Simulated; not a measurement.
Program: an electronic-structure code.

Input file:

```yaml
crystal:
  lattice:
    - [5.727565, 0.0, 0.0]
    - [2.863782, 4.960217, 0.0]
    - [0.0, 0.0, 15.676537]
  atoms:
    - { symbol: Al, position: [0.1666667, 0.1666667, 0.0637896] }
    - { symbol: Al, position: [0.6666667, 0.1666667, 0.0637896] }
    - { symbol: Al, position: [0.1666667, 0.6666667, 0.0637896] }
    - { symbol: Al, position: [0.6666667, 0.6666667, 0.0637896] }
    - { symbol: Al, position: [-0.17043529, 0.4035765, 0.21595931] }
    - { symbol: Al, position: [0.32230639, 0.43100497, 0.20905822] }
    - { symbol: Al, position: [-0.17795529, 0.8980736, 0.22419955] }
    - { symbol: Al, position: [0.36206958, 0.87479139, 0.23198148] }
    - { symbol: Al, position: [0.11267859, -0.16163471, 0.38428203] }
    - { symbol: Al, position: [0.57059703, -0.11729761, 0.36783978] }
    - { symbol: Al, position: [0.12889038, 0.37197743, 0.38850715] }
    - { symbol: Al, position: [0.53531454, 0.42129323, 0.34582239] }
    - { symbol: Ga, position: [0.57738287, -0.40066526, 0.50139103] }
basis:
  ecutwfc: 420.0
kpoints:
  mp_grid: { grid: [3, 3, 1] }
hamiltonian:
  xc: pbesol
scf:
  occupations: { method: fermi_dirac, width: 0.1 }
  lower_state_search: "off"
  max_iter: 78
md:
  timestep: 8
  n_steps: 25
  ensemble: nvt_langevin
  initial_velocities: maxwell_boltzmann
  seed: 455547
  friction: 0.01
  constraints: [{ sites: [0, 1, 2, 3] }]
```

Launched with:

```bash
$ dft run input.yaml --threads 1 --pin off --max-ram 3072MiB --backend cpu --events-out ev --progress --plain --runs-dir out
```

Problem. Does this input run?

Solution. The program refused the input.

```
Error: invalid value for `md.temperature`: is required — the nvt_* ensembles, npt_langevin and the maxwell_boltzmann velocity draw need a target temperature in K
```

Run time: the PBEsol dynamics run behind this (13 atoms in its input) lasted 0.03 s of wall time on one thread of Arm Neoverse V1. The host was shared, so the time is rough. The program was a development build.
